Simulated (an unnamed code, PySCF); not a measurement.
Reaction R1 + R2 → P1, each structure at its B3LYP-D3(BJ)/def2-TZVP stationary point, reached from a drawn start; harmonic modes at that level show minima.
R1: H atom, charge 0, multiplicity 2.
R2: CF4 (SMILES FC(F)(F)F), charge 0, multiplicity 1.
P1, CHF4 (SMILES FC(F)(F)F.[H]) (charge 0, multiplicity 2, Z-matrix in Å and degrees):
```
F
C 1 1.3261
F 2 1.3260 1 109.47
F 2 1.3260 3 109.47 1 120.00
F 2 1.3260 3 109.47 4 120.01
H 1 3.1266 3 144.72 2 180.00
```

```json
[
 {"level": "HF/aug-cc-pVDZ", "reaction energy (kcal/mol)": "0.08", "minus MP2/CBS(aug-cc-pVTZ, aug-cc-pVQZ) + ΔCCSD(T)/aug-cc-pVDZ": "0.19", "cost": "-"},
 {"level": "HF/aug-cc-pVQZ", "reaction energy (kcal/mol)": "0.12", "minus MP2/CBS(aug-cc-pVTZ, aug-cc-pVQZ) + ΔCCSD(T)/aug-cc-pVDZ": "0.23", "cost": "-"},
 {"level": "BLYP/def2-TZVPPD", "reaction energy (kcal/mol)": "0.05", "minus MP2/CBS(aug-cc-pVTZ, aug-cc-pVQZ) + ΔCCSD(T)/aug-cc-pVDZ": "0.16", "cost": "×1"},
 {"level": "r2SCAN/def2-TZVPPD", "reaction energy (kcal/mol)": "-0.11", "minus MP2/CBS(aug-cc-pVTZ, aug-cc-pVQZ) + ΔCCSD(T)/aug-cc-pVDZ": "0.00", "cost": "×2"},
 {"level": "BHLYP/def2-TZVPPD", "reaction energy (kcal/mol)": "0.00", "minus MP2/CBS(aug-cc-pVTZ, aug-cc-pVQZ) + ΔCCSD(T)/aug-cc-pVDZ": "0.10", "cost": "×2"},
 {"level": "M06-2X/def2-TZVPPD", "reaction energy (kcal/mol)": "0.52", "minus MP2/CBS(aug-cc-pVTZ, aug-cc-pVQZ) + ΔCCSD(T)/aug-cc-pVDZ": "0.62", "cost": "-"},
 {"level": "wB97M-V/def2-TZVPPD", "reaction energy (kcal/mol)": "0.01", "minus MP2/CBS(aug-cc-pVTZ, aug-cc-pVQZ) + ΔCCSD(T)/aug-cc-pVDZ": "0.11", "cost": "×4"},
 {"level": "B2PLYP/def2-TZVPPD", "reaction energy (kcal/mol)": "-0.01", "minus MP2/CBS(aug-cc-pVTZ, aug-cc-pVQZ) + ΔCCSD(T)/aug-cc-pVDZ": "0.09", "cost": "×3"},
 {"level": "MP2/aug-cc-pVTZ", "reaction energy (kcal/mol)": "-0.09", "minus MP2/CBS(aug-cc-pVTZ, aug-cc-pVQZ) + ΔCCSD(T)/aug-cc-pVDZ": "0.02", "cost": "×2"},
 {"level": "SCS-MP2/aug-cc-pVDZ", "reaction energy (kcal/mol)": "-0.07", "minus MP2/CBS(aug-cc-pVTZ, aug-cc-pVQZ) + ΔCCSD(T)/aug-cc-pVDZ": "0.04", "cost": "-"},
 {"level": "SCS-MP2/aug-cc-pVTZ", "reaction energy (kcal/mol)": "-0.06", "minus MP2/CBS(aug-cc-pVTZ, aug-cc-pVQZ) + ΔCCSD(T)/aug-cc-pVDZ": "0.05", "cost": "-"},
 {"level": "SCS-MP2/aug-cc-pVQZ", "reaction energy (kcal/mol)": "-0.03", "minus MP2/CBS(aug-cc-pVTZ, aug-cc-pVQZ) + ΔCCSD(T)/aug-cc-pVDZ": "0.07", "cost": "-"},
 {"level": "CCSD(T)/aug-cc-pVDZ", "reaction energy (kcal/mol)": "-0.14", "minus MP2/CBS(aug-cc-pVTZ, aug-cc-pVQZ) + ΔCCSD(T)/aug-cc-pVDZ": "-0.03", "cost": "×10"},
 {"level": "MP2/CBS(aug-cc-pVTZ, aug-cc-pVQZ) + ΔCCSD(T)/aug-cc-pVDZ", "reaction energy (kcal/mol)": "-0.11", "minus MP2/CBS(aug-cc-pVTZ, aug-cc-pVQZ) + ΔCCSD(T)/aug-cc-pVDZ": "0.00", "cost": "×10"}
]
```

 The comparison column counts from a level with limits of its own.

P less R. No zero-point or thermal terms; singlets are restricted closed shells; open shells are unrestricted. One arrangement of each flexible species, with no search for the lowest. No counterpoise correction.

Frozen-core correlation throughout. CBS(a, b) extrapolates the correlation energy as X⁻³ and adds the Hartree–Fock energy of set b.

Run with the unnamed code with Gaussian orbitals; PySCF for M06-2X. No computed number here is a measurement.

Costs are rough ratios of core time to PBE/def2-TZVPPD (about 7 s over the structures, on one shared machine); a dash marks a level with no comparable run of its own.
